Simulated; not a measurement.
Reactions of C₂H₆BNO (`CC(=N)BO`).

Gas-phase electronic energies from the program, PBE0-D4/def2-TZVP geometries. CBS: MP2 limit from def2 TZ/QZ plus the TZ coupled-cluster correction, frozen cores. This one scheme is used for every species. DFT in def2-TZVPP. Elements past krypton have def2 core potentials. For I, Te outer-core shells are correlated without core-valence functions, which leaves a few kJ/mol of doubt a bond. One conformer a species, not always the lowest. Close contacts that the SMILES don't draw, and that count in the energies: S···B 2.14 Å in `BCSBO`.

```tsv
reaction	ωB97M-V (kcal/mol)	ωB97X-V (kcal/mol)	B2PLYP (kcal/mol)
`CC(=N)BO` + `F[Si](F)(S)Cl` → `OB[Si](F)(F)Cl` + `CC(=N)S`	25.3	23.6	23.5
`CC(=N)BO` + `BC(=C)CI` → `BC(=C)BO` + `CC(=N)CI`	-6.2	-6.1	-5.6
`CC(=N)BO` + CH₃NH₂ → `CNBO` + `CC=N`	-28.6	-28.2	-29.0
`CC(=N)BO` + `C[NH][AlH2]` → `BC(C)=N` + `C[NH][AlH][OH]`	5.1	4.9	3.6
`CC(=N)BO` + NH₃ → `N=C(N)BO` + CH₄	-7.0	-7.4	-7.8
`CC(=N)BO` + `[SiH3]N[SiH3]` → `OBN([SiH3])[SiH3]` + `CC=N`	-25.8	-25.3	-25.3
`CC(=N)BO` + `C#CF` → `C#CBO` + `CC(=N)F`	-37.9	-37.4	-38.8
`CC(=N)BO` + H₂Te → `OB[TeH]` + `CC=N`	-9.2	-9.4	-10.5
`CC(=N)BO` + `BCS` → `BCSBO` + `CC=N`	-23.6	-22.4	-22.9
`CC(=N)BO` + `C=CSC` → `C=CSBO` + `CC(C)=N`	-21.2	-21.3	-21.3
```

Task: Give the CCSD(T)/CBS values in the same order. (An estimate is asked.)

Result: The calculation gave: 24.8, -5.7, -27.7, 3.5, -5.4, -25.5, -37.8, -10.6, -23.6, -21.3 kcal/mol.

Largest T1 diagnostic: 0.015, for `BC(C)=N`.

Wall-clock times of runs on species here (3 to 13 atoms): PBE0-D4/def2-TZVPP single point (28 runs), 0.25 to 7 s each; PBE0-D4/def2-TZVP vibrational analysis (22 runs), 1.5 s to 4.8 min each. They ran on 2 to 4 threads of various AMD EPYC, Arm Neoverse and Intel Xeon processors (where recorded). Some hosts were shared with other jobs. The program was a development build.
